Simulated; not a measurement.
Values are calculated unless marked as measured or tabulated.
Q: The mean radii <r> (bohr) of the occupied orbitals of an atom or ion are listed with their occupations. Level of theory: scalar-relativistic Kohn-Sham, MS2 meta-GGA, spin-polarised, spherical densities, finite nucleus; meta-GGA in the generalised Kohn-Sham scheme; Fermi nuclear charge, rms radius of each element as measured or else 0.836 A^(1/3) + 0.57 fm (a radial shooting solver on a logarithmic mesh with Libxc functionals).

orbital  occ.       <r>
1s up       1  0.008964
1s down     1  0.008964
2s up       1   0.03772
2s down     1   0.03772
2p up       3   0.03920
2p down     3   0.03920
3s up       1   0.09918
3s down     1   0.09918
3p up       3    0.1105
3p down     3    0.1105
3d up       5    0.1026
3d down     5    0.1026
4s up       1    0.2115
4s down     1    0.2115
4p up       3    0.2414
4p down     3    0.2414
4d up       5    0.2498
4d down     5    0.2498
4f up       7    0.2361
4f down     7    0.2361
5s up       1    0.4146
5s down     1    0.4146
5p down     3    0.4852
5p up       3    0.4852
5d up       5    0.5437
5d down     5    0.5437
6s up       1    0.8227
6s down     1    0.8227
5f up       7    0.6251
5f down     7    0.6251
6p up       3     1.025
6p down     3     1.025
6d up       5     1.351
6d down     5     1.347
7s up       1     1.882
7s down     1     1.869
7p up       3     2.834
7p down     2     2.860

Name the element and its charge. Open shells, if any, are filled with parallel spins first.

A: Z = 117, tennessine, charge 0: Ts in [Rn] 5f14 6d10 7s2 7p5. The 1s radius gives Z: for a bare nucleus <r> = (2 gamma + 1)/(2Z) with gamma = sqrt(1 - (Z/c)^2), 0.008723 bohr for Z = 117, and screening makes it slightly larger (0.008964 here). The occupations add up to 117, and the charge is Z minus that.

Cost: the run behind this needed 0.44 s on one thread (processor not recorded).
